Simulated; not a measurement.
Gas-phase electronic energies from the program, PBE0-D4/def2-TZVP geometries. CCSD(T)/CBS is the MP2 limit (def2-TZVPP, def2-QZVPP) plus CCSD(T) − MP2 in def2-TZVPP, frozen cores. This one scheme is used for every species. DFT in def2-TZVPP. For Se outer-core shells are correlated without core-valence functions, which leaves a few kJ/mol of doubt a bond. Scalar relativity is left out up to krypton. One conformer a species, not always the lowest.

Reaction (substitution at a C–C bond): `BCC(N)F` + H₂Se → `NC(F)[SeH]` + `BC`

| level | ΔE (kJ/mol) |
| --- | --- |
| r2SCAN-D4 | 26.1 |
| ωB97X-V | 34.3 |
| ωB97M-V | 33.2 |
| B2PLYP | 28.7 |
| CCSD/def2-TZVPP | 36.2 |
| HF/CBS(def2) | 40.5 |
| MP2/CBS(def2) | 29.3 |
| CCSD/CBS(def2) | 35.3 |

**Question.** What does CCSD(T)/CBS give? (Best estimate.)

**Answer.** Computed: +32.9 kJ/mol. The listed levels differ from it by -6.8, 1.4, 0.3, -4.2, 3.3, 7.6, -3.6, 2.4 kJ/mol.

Largest T1 diagnostic among the species: 0.011.

In def2-TZVPP, CCSD(T) changes the Hartree–Fock value by −6.7 kJ/mol (the triples alone add −2.4 kJ/mol) and MP2 changes it by −10.2 kJ/mol. From PBE to PBE0 (25 % exact exchange), in def2-TZVPP and without D4, ΔE moves by +6.6 kJ/mol.

CCSD(T)/CBS has its own doubt, a few kJ/mol and more with outer-core shells, so smaller differences from it don't rank the levels.

Wall times of runs on species here (3 to 12 atoms): PBE0-D4/def2-TZVPP single point (4 runs), 0.56 to 2.5 s each on 2 to 4 threads; PBE0-D4/def2-TZVP vibrational analysis (3 runs), 4.5 to 78 s each on 2 threads. They ran on various AMD EPYC, Arm Neoverse and Intel Xeon processors (where recorded). Some hosts were shared, so the times are rough. The program was a development build.
